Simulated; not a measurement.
Reactions of C3H6F2 (`FCCCF`).

Computed with an electronic-structure code on PBE0-D4/def2-TZVP structures; ΔE is electronic, products minus reactants. CBS: MP2 limit from def2 TZ/QZ plus the TZ coupled-cluster correction, frozen cores. This one scheme is used for every species. DFT in def2-TZVPP. B3LYP here is the variant with VWN-RPA as its local correlation; programs differ in this. Elements past krypton have def2 core potentials. For Sn outer-core shells are correlated without core-valence functions, which leaves a few kJ/mol of doubt a bond. One conformer a species, not always the lowest.

```tsv
reaction	CCSD/CBS(def2) (eV)	r2SCAN-D4 (eV)	B3LYP-D4 (eV)
`FCCCF` + NH₃ → `NCCCF` + H–F	-0.02	0.10	0.09
`FCCCF` + HCl → `FCCCl` + fluoromethane	0.43	0.42	0.38
`FCCCF` + `N[SiH2]F` → `FCN[SiH2]F` + `CCF`	0.15	0.09	0.07
`FCCCF` + `CC=N` → `C/C=N/CF` + `CCF`	0.10	0.03	0.03
`FCCCF` + `[SiH3][SnH3]` → `FC[SiH2][SnH3]` + `CCF`	-0.02	-0.04	-0.07
`FCCCF` + `OB(O)[SiH3]` → `OB([SiH3])OCF` + `CCF`	0.24	0.17	0.16
`FCCCF` + HCl → `FCCCCl` + H–F	-0.24	-0.15	-0.15
```

(1) Give the CCSD(T)/CBS values in the same order. (Best estimate.)

Largest T1 diagnostic: 0.014, for `OB(O)[SiH3]`.

## Answers

(1) The program gave: -0.03, 0.42, 0.14, 0.09, -0.03, 0.23, -0.27 eV.

Wall times of runs on species here: CCSD(T)/def2-TZVPP single point (17 runs), 0.25 s to 3.5 min each. They ran on 2 to 4 threads of various AMD EPYC, Arm Neoverse and Intel Xeon processors (where recorded), plus one NVIDIA H100 GPU for one of the runs. Some shared hosts and GPUs; development build.
